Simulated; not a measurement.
C₂H₆BFN, SMILES `[CH2]N(C)BF` radical. The species carries charge 0 and has multiplicity 2. Geometry: relaxed with PBE0-D4/def2-TZVP. It is one conformer, not always the lowest.

```xyz
11

C    -0.454   -1.306    0.493
N    -0.102   -0.025    0.136
C     0.762    0.102   -1.025
B    -0.550    1.103    0.852
F    -0.175    2.325    0.457
H    -1.095   -1.448    1.349
H    -0.082   -2.135   -0.088
H     0.976    1.151   -1.214
H     1.704   -0.428   -0.857
H     0.277   -0.326   -1.907
H    -1.260    0.986    1.804
```

**Question.** What is the dipole moment at r2SCAN/def2-TZVPP? (An estimate is asked.)

**Answer.** The program gave: 1.88 D, with components (0.60, -1.50, -0.96) D in this frame, pointing from negative to positive charge.

**Question.** And with PBE, B3LYP, ωB97M-V? (Estimate.)

**Answer.** Computed: PBE 1.85 D, B3LYP 1.80 D, ωB97M-V 1.71 D.

**Question.** Give the Mulliken charges with r2SCAN, ωB97M-V, PBE in def2-TZVPP. (An estimate is asked.)

**Answer.** Computed: 
```tsv
atom	r2SCAN	ωB97M-V	PBE
C1	-0.17	-0.19	-0.20
N2	-0.05	-0.09	0.01
C3	-0.07	-0.26	-0.20
B4	0.24	0.18	0.15
F5	-0.28	-0.26	-0.23
H6	0.10	0.11	0.10
H7	0.09	0.11	0.10
H8	0.07	0.12	0.10
H9	0.07	0.13	0.11
H10	0.07	0.13	0.11
H11	-0.04	0.02	-0.04
```

B3LYP here is the variant with VWN-RPA as its local correlation; programs differ in this.

Wall-clock times of runs on this molecule (11 atoms): PBE0-D4/def2-TZVPP single point, 4.2 s; B97M-V/def2-TZVPP single point, 10 s; wB97M-V/def2-TZVPP single point, 15 s; PBE0-D4/def2-TZVP relaxation, 28 s; PBE0-D4/def2-TZVP vibrational analysis, 2.6 min. They ran on 4 threads (processor not recorded). The program was a development build.
